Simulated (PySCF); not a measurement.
## Partial charges of `CCCC1=CC=CS1(=O)=O`

Compound: C7H10O2S.
Numbering: `[CH3:1][CH2:2][CH2:3][C:4]1=[CH:5][CH:6]=[CH:7][S:8]1(=[O:9])=[O:10]` (hydrogens: H11, H12, H13 on C1; H14, H15 on C2; H16, H17 on C3; H18 on C5; H19 on C6; H20 on C7)

Cartesian coordinates in Å at the PBE0-D3(BJ)/def2-SVP level; atoms count from 1:
```
atom  x, y, z in Å
C1    -2.1566    0.4040   -0.6839
C2    -1.7287   -0.8685    0.0253
C3    -0.6651   -0.6457    1.1059
C4     0.5790    0.0023    0.6197
C5     1.2717    1.0733    1.0322
C6     2.5319    1.3137    0.3024
C7     2.8042    0.4232   -0.6578
S8     1.4784   -0.7597   -0.7421
O9     0.7586   -0.5881   -2.0026
O10    1.9117   -2.0912   -0.3336
H11   -1.3144    0.8381   -1.2437
H12   -2.5284    1.1595    0.0277
H13   -2.9596    0.1997   -1.4075
H14   -2.5943   -1.3536    0.5056
H15   -1.3440   -1.5888   -0.7151
H16   -1.0701   -0.0372    1.9316
H17   -0.3814   -1.6238    1.5356
H18    0.9524    1.7142    1.8566
H19    3.1799    2.1589    0.5433
H20    3.6435    0.3656   -1.3503
```

Density: PBE0/pcSseg-1 (PySCF); schemes: Mulliken, IAO, Hirshfeld and ESP-fitted. Geometry: PBE0-D3(BJ)/def2-SVP, one conformer, isolated molecule.

**Question.** Tabulate the Mulliken, IAO, Hirshfeld and ESP-fitted charges.

**Answer.** In e:

```json
{"atom": "C1", "environment": "methyl carbon", "Mulliken": "-0.275", "IAO": "-0.412", "Hirshfeld": "-0.121", "ESP-fitted": "-0.381"}
{"atom": "C2", "environment": "chain CH2 carbon", "Mulliken": "-0.299", "IAO": "-0.245", "Hirshfeld": "-0.064", "ESP-fitted": "+0.251"}
{"atom": "C3", "environment": "allylic carbon", "Mulliken": "-0.091", "IAO": "-0.262", "Hirshfeld": "-0.063", "ESP-fitted": "-0.404"}
{"atom": "C4", "environment": "fully substituted alkene carbon", "Mulliken": "-0.440", "IAO": "-0.187", "Hirshfeld": "0.000", "ESP-fitted": "+0.010"}
{"atom": "C5", "environment": "alkene CH carbon", "Mulliken": "+0.008", "IAO": "-0.161", "Hirshfeld": "-0.045", "ESP-fitted": "-0.233"}
{"atom": "C6", "environment": "alkene CH carbon", "Mulliken": "-0.046", "IAO": "-0.124", "Hirshfeld": "-0.029", "ESP-fitted": "-0.025"}
{"atom": "C7", "environment": "alkene CH carbon", "Mulliken": "-0.226", "IAO": "-0.385", "Hirshfeld": "-0.069", "ESP-fitted": "-0.487"}
{"atom": "S8", "environment": "sulfonyl sulfur", "Mulliken": "+1.105", "IAO": "+1.957", "Hirshfeld": "+0.509", "ESP-fitted": "+1.105"}
{"atom": "O9", "environment": "sulfonyl oxygen", "Mulliken": "-0.521", "IAO": "-0.857", "Hirshfeld": "-0.295", "ESP-fitted": "-0.507"}
{"atom": "O10", "environment": "sulfonyl oxygen", "Mulliken": "-0.517", "IAO": "-0.855", "Hirshfeld": "-0.314", "ESP-fitted": "-0.515"}
{"atom": "H11", "environment": "methyl hydrogen", "Mulliken": "+0.139", "IAO": "+0.146", "Hirshfeld": "+0.026", "ESP-fitted": "+0.107"}
{"atom": "H12", "environment": "methyl hydrogen", "Mulliken": "+0.103", "IAO": "+0.126", "Hirshfeld": "+0.033", "ESP-fitted": "+0.087"}
{"atom": "H13", "environment": "methyl hydrogen", "Mulliken": "+0.123", "IAO": "+0.144", "Hirshfeld": "+0.044", "ESP-fitted": "+0.097"}
{"atom": "H14", "environment": "methylene hydrogen", "Mulliken": "+0.125", "IAO": "+0.136", "Hirshfeld": "+0.042", "ESP-fitted": "-0.004"}
{"atom": "H15", "environment": "methylene hydrogen", "Mulliken": "+0.149", "IAO": "+0.145", "Hirshfeld": "+0.035", "ESP-fitted": "-0.006"}
{"atom": "H16", "environment": "methylene hydrogen", "Mulliken": "+0.123", "IAO": "+0.145", "Hirshfeld": "+0.049", "ESP-fitted": "+0.154"}
{"atom": "H17", "environment": "methylene hydrogen", "Mulliken": "+0.163", "IAO": "+0.165", "Hirshfeld": "+0.051", "ESP-fitted": "+0.133"}
{"atom": "H18", "environment": "vinylic hydrogen", "Mulliken": "+0.103", "IAO": "+0.165", "Hirshfeld": "+0.065", "ESP-fitted": "+0.185"}
{"atom": "H19", "environment": "vinylic hydrogen", "Mulliken": "+0.124", "IAO": "+0.172", "Hirshfeld": "+0.069", "ESP-fitted": "+0.168"}
{"atom": "H20", "environment": "vinylic hydrogen", "Mulliken": "+0.149", "IAO": "+0.188", "Hirshfeld": "+0.076", "ESP-fitted": "+0.264"}
```

Mean size of the charges over all atoms: IAO 0.349 e, ESP-fitted 0.256 e, Mulliken 0.242 e, Hirshfeld 0.100 e. Each set sums to the total charge, 0, to within 0.001 e. The Mulliken scheme gives each basis function's population to the atom it is centred on and halves the overlap population of two atoms between them.

Lowest charge. All schemes pick atoms of one kind: Mulliken O9 (-0.521); IAO O9 (-0.857); Hirshfeld O10 (-0.314); ESP-fitted O10 (-0.515).

Highest charge. All schemes agree: Mulliken S8 (+1.105); IAO S8 (+1.957); Hirshfeld S8 (+0.509); ESP-fitted S8 (+1.105).

**Question.** How many electrons does the Hirshfeld scheme count on S8?

**Answer.** Z − q = 16 − (+0.509) = 15.491.

**Question.** How closely do the schemes follow one another over all atoms?

**Answer.** Correlation coefficient and root-mean-square difference: IAO with Hirshfeld 0.98, 0.395 e; Mulliken with IAO 0.96, 0.238 e; Mulliken with Hirshfeld 0.94, 0.203 e; IAO with ESP-fitted 0.92, 0.260 e; Hirshfeld with ESP-fitted 0.91, 0.227 e; Mulliken with ESP-fitted 0.84, 0.201 e.

These values come from a run that also computed NMR shieldings. On Arm Neoverse V1, one thread, no GPU (shared host), this took 45 s of wall time.
